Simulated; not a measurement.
Values are calculated unless marked as measured or tabulated.
Species: the radon ion Rn3+. Configuration: [Hg] 6p3.

Code: a radial shooting solver on a logarithmic mesh with Libxc functionals. Model: Dirac Kohn-Sham, PBEsol, spin-unpolarised, spherical densities, finite nucleus; open shells fill j = l - 1/2 first; Fermi nuclear charge, rms radius 5.6915 fm.

Energy parts (hartree):
part                       energy
total                 -23603.7717
kinetic                27957.9979
electron-nucleus      -60044.1487
Hartree                 8899.5201
exchange-correlation    -417.1410

Orbitals (lengths in bohr, moments of r in powers of bohr; <r^-3> diverges for s and p1/2; r(max) is where P^2 peaks; r(90%) holds 90 % of the orbital's charge):
orbital  occ.  eigenvalue (hartree)    r(max)  <r^-3>   <1/r>  r(90%)  small-component weight
1s1/2       2             -3614.425  0.009129       -   109.1  0.0277                1.09e-01
2s1/2       2             -658.5318   0.05367       -   27.23  0.0985                2.53e-02
2p1/2       2             -634.0529   0.03890       -   27.20  0.0857                2.55e-02
2p3/2       4             -533.0293   0.04708   27690   21.08  0.0982                2.21e-02
3s1/2       2             -162.3239    0.1511       -   9.964   0.240                8.60e-03
3p1/2       2             -151.1264    0.1404       -   9.880   0.231                8.56e-03
3p3/2       4             -128.2802    0.1568    6671   8.272   0.255                7.56e-03
3d3/2       4             -109.9473    0.1212    1178   8.175   0.229                7.45e-03
3d5/2       6             -105.1619    0.1257   940.3   7.829   0.236                7.20e-03
4s1/2       2             -39.53097    0.3381       -   4.252   0.511                3.03e-03
4p1/2       2             -34.58078    0.3348       -   4.145   0.517                2.93e-03
4p3/2       4             -28.83434    0.3675    1689   3.589   0.567                2.55e-03
4d3/2       4             -20.78459    0.3570   274.7   3.400   0.583                2.34e-03
4d5/2       6             -19.71367    0.3667   213.8   3.279   0.599                2.25e-03
4f5/2       6              -9.20221    0.3185   49.67   2.975   0.635                1.90e-03
4f7/2       8              -8.94335    0.3229   46.85   2.929   0.643                1.86e-03
5s1/2       2              -8.49315    0.7207       -   1.823    1.09                8.85e-04
5p1/2       2              -6.69459    0.7486       -   1.707    1.16                7.96e-04
5p3/2       4              -5.48858    0.8226   351.2   1.503    1.28                6.71e-04
5d3/2       4              -2.90221    0.9201   42.98   1.254    1.55                4.86e-04
5d5/2       6              -2.73808    0.9470   32.85   1.209    1.60                4.59e-04
6s1/2       2              -1.84864     1.621       -  0.7333    2.53                1.88e-04
6p1/2       2              -1.38561     1.806       -  0.6409    2.89                1.46e-04
6p3/2       1              -1.20868     2.004   51.27  0.5719    3.19                1.21e-04

The highest occupied level is 6p3/2 at -32.890 eV. The electron density at the nucleus is 3.755e+06 e/bohr^3. Summed over all electrons, <r^2> = 47.69 bohr^2, which gives a Langevin (diamagnetic) susceptibility term of -37.8 x 10^-6 cm^3/mol.

Run time: the run behind this took 0.16 s on one thread (processor not recorded).
